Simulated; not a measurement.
Reactions of C$_{5}$H$_{9}$N (`CCC(C)C#N`).

Isolated molecules relaxed with PBE0-D4/def2-TZVP; ΔE leaves out vibrations. CBS: MP2 limit from def2 TZ/QZ plus the TZ coupled-cluster correction, frozen cores. This one scheme is used for every species. Double bonds are as drawn, so ΔE can hold a change between cis and trans. Functionals use def2-TZVPP. B3LYP here is the variant with VWN-RPA as its local correlation; programs differ in this. Elements past krypton have def2 core potentials. For Sn outer-core shells are correlated without core-valence functions, which leaves a few kJ/mol of doubt a bond. One conformer a species, not always the lowest. Close contacts that the SMILES don't draw, and that count in the energies: O···B 1.68 Å in `BCO`.

```json
{"reaction": "`CCC(C)C#N` + `[F][SnH3]` → `N#[C][SnH2][F]` + `CCCC`", "B3LYP-D4 (kJ/mol)": "-15", "MP2/CBS(def2) (kJ/mol)": "-22"}
{"reaction": "`CCC(C)C#N` + `BCO` → `BCOC#N` + `CCCC`", "B3LYP-D4 (kJ/mol)": "54", "MP2/CBS(def2) (kJ/mol)": "83"}
{"reaction": "`CCC(C)C#N` + `CCSS` → `CCSSC` + `CCCC#N`", "B3LYP-D4 (kJ/mol)": "-1", "MP2/CBS(def2) (kJ/mol)": "2"}
{"reaction": "`CCC(C)C#N` + `CBNC` → `CBN(C)C` + `CCCC#N`", "B3LYP-D4 (kJ/mol)": "29", "MP2/CBS(def2) (kJ/mol)": "35"}
{"reaction": "`CCC(C)C#N` + `CC(C)(C)O` → `CCC(C)OC(C)(C)C` + `C#N`", "B3LYP-D4 (kJ/mol)": "68", "MP2/CBS(def2) (kJ/mol)": "74"}
{"reaction": "`CCC(C)C#N` + `C[SiH2]O` → `CCO[SiH2]C` + `CCC#N`", "B3LYP-D4 (kJ/mol)": "37", "MP2/CBS(def2) (kJ/mol)": "58"}
{"reaction": "`CCC(C)C#N` + H–F → `CCC(C)F` + `C#N`", "B3LYP-D4 (kJ/mol)": "54", "MP2/CBS(def2) (kJ/mol)": "78"}
{"reaction": "`CCC(C)C#N` + `NC[SiH2]Cl` → `CNC[SiH2]Cl` + `CC(C)C#N`", "B3LYP-D4 (kJ/mol)": "31", "MP2/CBS(def2) (kJ/mol)": "39"}
{"reaction": "`CCC(C)C#N` + `C/C=C/CC` → `C/C=C/C(C)C` + `CC(C)C#N`", "B3LYP-D4 (kJ/mol)": "0", "MP2/CBS(def2) (kJ/mol)": "-3"}
{"reaction": "`CCC(C)C#N` + NH₃ → `CCN` + `CCC#N`", "B3LYP-D4 (kJ/mol)": "36", "MP2/CBS(def2) (kJ/mol)": "50"}
```

Q: Give the CCSD(T)/CBS values in the same order. (An estimate is asked.)

A: Computed: -23, 74, 4, 33, 67, 50, 64, 37, -2, 45 kJ/mol.

Largest T1 diagnostic: 0.014, for `N#[C][SnH2][F]`.

Wall times of runs on species here (2 to 27 atoms): PBE0-D4/def2-TZVPP single point (26 runs), 0.15 to 16 s each on 2 to 4 threads, plus one NVIDIA H100 GPU for 4 of the runs; PBE0-D4/def2-TZVP vibrational analysis (21 runs), 1.2 s to 4.7 min each on 2 to 4 threads, plus one NVIDIA H100 GPU for 2 of the runs. They ran on various AMD EPYC, Arm Neoverse and Intel Xeon processors (where recorded). Some hosts and some GPUs were shared with other jobs. The program was a development build.
